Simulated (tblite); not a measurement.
Species: C4H4FN3O.
Cartesian coordinates in Å at the GFN2-xTB level; atoms count from 1:
```
atom  x, y, z in Å
C1    -2.3086   -0.2723    0.3633
O2    -1.2155    0.6331    0.4071
C3    -0.0378    0.1550    0.0478
N4     0.0939   -1.1126   -0.3367
N5     1.2410   -1.5913   -0.6908
N6     2.3117   -0.8949   -0.6975
C7     2.2897    0.3880   -0.3287
C8     1.1095    0.9784    0.0633
F9     1.0436    2.2597    0.4408
H10   -2.1306   -1.1177    1.0300
H11   -3.1745    0.2985    0.6892
H12   -2.4534   -0.6477   -0.6511
H13    3.2266    0.9243   -0.3544
```

Level: GFN2-xTB in tblite, geometry and Hessian alike; calculated harmonic values, unscaled, isolated species. Against measured fundamentals such values can be off by several per cent, at times by over 20. One conformer, not necessarily the lowest.

Harmonic wavenumbers (cm⁻¹): 107.2, 118.7, 154.4, 178.3, 262.7, 295.8, 422.0, 486.7, 527.2, 591.9, 615.0, 746.7, 797.0, 882.0, 907.3, 1040.0, 1119.0, 1122.0, 1126.1, 1143.7, 1189.9, 1276.8, 1328.3, 1382.9, 1427.1, 1435.3, 1458.4, 1482.0, 1506.4, 2985.6, 2996.4, 3047.8, 3088.3.

A = 2558, B = 1691, C = 1025 MHz; mass 129.034 u (most abundant isotopes); point group Cs, symmetry number 1.

Question: Zero-point energy?

Answer: ½Σν̃ = 18624 cm⁻¹ = 53.25 kcal/mol.

Question: What is S at 273.15 K and 1 bar for an ideal gas of classical rigid rotors and harmonic oscillators?

Answer: Translation 40.07, rotation 28.41, vibration 16.96: S = 85.4 cal/(mol K).

Question: And Cp and H(273.15 K) − H(0)?

Answer: Cp = 27.95 cal/(mol K), of which vibrations give 20.00 (their classical limit is 33 R = 65.6); H(273.15 K) − H(0) = 4.83 kcal/mol without the zero-point energy, 2.66 from vibrations.

Question: Blend soft modes into free rotors: weight 1/[1 + (100 cm⁻¹/ν̃)⁴] for the oscillator and the rest for a rotor with moment μB/(μ + B), μ = h/(8π²ν), B = 10⁻⁴⁴ kg m². What vibrational entropy results?

Answer: 16.64 cal/(mol K) in place of 16.96, which changes −T·S at 273.15 K by +0.09 kcal/mol.

Question: How do the functions run with temperature in this model?

Answer: 
```csv
T (K),S (cal/(mol K)),Cp (cal/(mol K)),H − H(0) (kcal/mol),G − H(0) (kcal/mol),ln q(vib)
100,64.7,15.3,1.08,-5.39,0.68
200,77.6,22.6,2.98,-12.54,2.33
300,88.1,29.9,5.61,-20.84,4.12
500,106.6,42.9,12.96,-40.36,7.74
800,129.7,54.7,27.80,-75.94,13.01
1000,142.4,59.3,39.23,-103.18,16.27
```

q(vib) and H(0) count from the zero-point level.

Hindered rotation and anharmonicity are outside this model. Other conformers, if any are populated, would add a mixing term that is left out.

Time and hardware: the GFN2-xTB harmonic vibrations run behind this (13 atoms in its input) took 0.34 s on one thread of Arm Neoverse V1, with a peak memory of 0.18 GiB. The host was shared, so the time is rough.
